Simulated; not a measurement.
Reactions of CH4ClGaO2, SMILES `C[O][Ga]([OH])[Cl]`.

Calculated with an electronic-structure code (gas phase, PBE0-D4/def2-TZVP geometries, no zero-point term in ΔE). CBS: MP2 limit from def2 TZ/QZ plus the TZ coupled-cluster correction, frozen cores. This one scheme is used for every species. DFT in def2-TZVPP. Elements past krypton have def2 core potentials. For Ga, Sn outer-core shells are correlated without core-valence functions, which leaves a few kJ/mol of doubt a bond. Scalar relativity is left out up to krypton. Each species was taken in one conformer, which may not be the lowest.

```csv
reaction,PBE0-D4 (kJ/mol),ωB97M-V (kJ/mol),ωB97X-V (kJ/mol),B2PLYP (kJ/mol),CCSD(T)/CBS(def2) (kJ/mol)
`C[O][Ga]([OH])[Cl]` + H–F → `C[O][Ga]([OH])[F]` + HCl,42,36,33,31,41
`C[O][Ga]([OH])[Cl]` + HCl → `[OH][Ga]([Cl])[Cl]` + CH₃OH,-65,-62,-60,-58,-57
`C[O][Ga]([OH])[Cl]` + `c1ccoc1` → `Cc1ccco1` + `[OH][Ga]([OH])[Cl]`,-82,-80,-77,-78,-81
`C[O][Ga]([OH])[Cl]` + H₂S → `C[O][Ga]([SH])[Cl]` + H₂O,-45,-37,-34,-33,-40
`C[O][Ga]([OH])[Cl]` + `C=N` → `C=[N][Ga]([OH])[Cl]` + CH₃OH,35,39,40,40,39
`C[O][Ga]([OH])[Cl]` + NH₃ → `C[O][Ga]([NH2])[OH]` + HCl,87,85,84,84,79
`C[O][Ga]([OH])[Cl]` + H–F → `C[O][Ga]([F])[Cl]` + H₂O,-21,-23,-24,-24,-18
`C[O][Ga]([OH])[Cl]` + `N[SiH](O)S` → `CS[SiH](N)O` + `[OH][Ga]([OH])[Cl]`,-46,-45,-42,-42,-47
`C[O][Ga]([OH])[Cl]` + `[OH][Sn]([OH])([F])[Cl]` → `C[O][Ga]([F])[Cl]` + `[OH][Sn]([OH])([OH])[Cl]`,6,5,5,4,7
```

Largest T1 diagnostic: 0.014, for `C[O][Ga]([OH])[F]`.

Wall times of runs on species here (2 to 12 atoms): PBE0-D4/def2-TZVPP single point (21 runs), 0.15 to 6 s each on 2 to 4 threads; PBE0-D4/def2-TZVP vibrational analysis (19 runs), 0.8 s to 4.6 min each on 2 to 4 threads, plus one NVIDIA H100 GPU for one of the runs. They ran on various AMD EPYC, Arm Neoverse and Intel Xeon processors (where recorded). Some hosts and some GPUs were shared, and the program was a development build.
